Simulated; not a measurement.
C₂H₅Si, charge +1, singlet, geometry from GFN2-xTB (a state made from the parent by changing its charge); the program with CCSD(T)/STO-3G.

The program was given this input:
Input:
```yaml
crystal:
  periodic: [false, false, false]
  atoms:
    - {symbol: C, position_ang: [1.81682195, -0.10454548, 0.18698269]}
    - {symbol: Si, position_ang: [0.09157273, -0.00740598, 0.00564795]}
    - {symbol: C, position_ang: [-1.75334357, 0.10492097, -0.17445794]}
    - {symbol: H, position_ang: [2.28077069, -0.81557719, 0.85973539]}
    - {symbol: H, position_ang: [2.48707962, 0.52866294, -0.38161051]}
    - {symbol: H, position_ang: [-2.06899649, 1.14429443, -0.33153157]}
    - {symbol: H, position_ang: [-2.10498145, -0.49009214, -1.02813856]}
    - {symbol: H, position_ang: [-2.25676100, -0.26585735, 0.72732560]}
basis:
  gaussian:
    orbitals: STO-3G
total_charge: 1
magnetization: {spin_polarized: false}
correlation: {method: ccsd_t, electrons: outside_noble_gas}
accuracy: high
```

Task: Predict the main parts of the log of this run.

Result: 
```
Functional definition: HF
431 factors; integrals over basis functions are off by at most 2.5e-8 eV
mean field evaluation 1: about -9875.0589 eV, gradient 2.6e1 eV
mean field evaluation 2: about -9875.1057 eV, gradient 2.6e1 eV
mean field evaluation 4: about -9877.7731 eV, gradient 2.1e0 eV
mean field evaluation 8: about -9877.8225 eV, gradient 8.7e-5 eV
mean field evaluation 16: about -9877.7284 eV, gradient 2.1e0 eV
mean field -9877.82026849 eV, -363.0031994399 hartree, gradient 5.1e-8 eV, S^2 0.000000; 0 other end points of the search recorded, 0 dependent functions left out; unrestricted orbitals would lower it
7 core orbitals not correlated
reference -9877.82026849 eV, -363.0031994399 hartree; 8, 8 occupied and 9, 9 virtual orbitals, 431 factors
second order -4.75519706 eV of doubles, -0.00000000 eV of singles
cycle   1  -5.47436103 eV  change   -7.2e-1 eV  update   9.2e-2
cycle   2  -5.90753605 eV  change   -4.3e-1 eV  update   4.1e-2
cycle   3  -6.02977903 eV  change   -1.2e-1 eV  update   1.6e-2
cycle   4  -6.04054609 eV  change   -1.1e-2 eV  update   5.6e-3
cycle   5  -6.04008596 eV  change    4.6e-4 eV  update   1.4e-3
cycle   6  -6.03965635 eV  change    4.3e-4 eV  update   4.8e-4
cycle   7  -6.03986611 eV  change   -2.1e-4 eV  update   1.4e-4
cycle   8  -6.03994706 eV  change   -8.1e-5 eV  update   3.4e-5
cycle   9  -6.03994718 eV  change   -1.2e-7 eV  update   1.1e-5
cycle  10  -6.03994657 eV  change    6.1e-7 eV  update   3.5e-6
cycle  11  -6.03994775 eV  change   -1.2e-6 eV  update   1.2e-6
cycle  12  -6.03994842 eV  change   -6.7e-7 eV  update   4.1e-7
cycle  13  -6.03994898 eV  change   -5.6e-7 eV  update   1.5e-7
cycle  14  -6.03994872 eV  change    2.6e-7 eV  update   9.3e-8
cycle  15  -6.03994858 eV  change    1.4e-7 eV  update   6.3e-8
cycle  16  -6.03994856 eV  change    2.3e-8 eV  update   4.4e-8
cycle  17  -6.03994860 eV  change   -4.6e-8 eV  update   3.6e-8
cycle  18  -6.03994588 eV  change    2.7e-6 eV  update   5.8e-7
cycle  19  -6.03994500 eV  change    8.8e-7 eV  update   2.6e-7
cycle  20  -6.03994466 eV  change    3.5e-7 eV  update   8.9e-8
cycle  21  -6.03994455 eV  change    1.1e-7 eV  update   3.6e-8
cycle  22  -6.03994451 eV  change    3.9e-8 eV  update   1.5e-8
cycle  23  -6.03994450 eV  change    5.7e-9 eV  update   5.8e-9
cycle  24  -6.03994450 eV  change    4.6e-9 eV  update   2.8e-9
cycle  25  -6.03994450 eV  change    2.4e-9 eV  update   1.5e-9
cycle  26  -6.03994450 eV  change   -1.1e-9 eV  update  8.6e-10
perturbative correction -0.06982912 eV, -0.0025661727 hartree
Total energy: -9883.93004210 eV, -363.2277294788 hartree
```
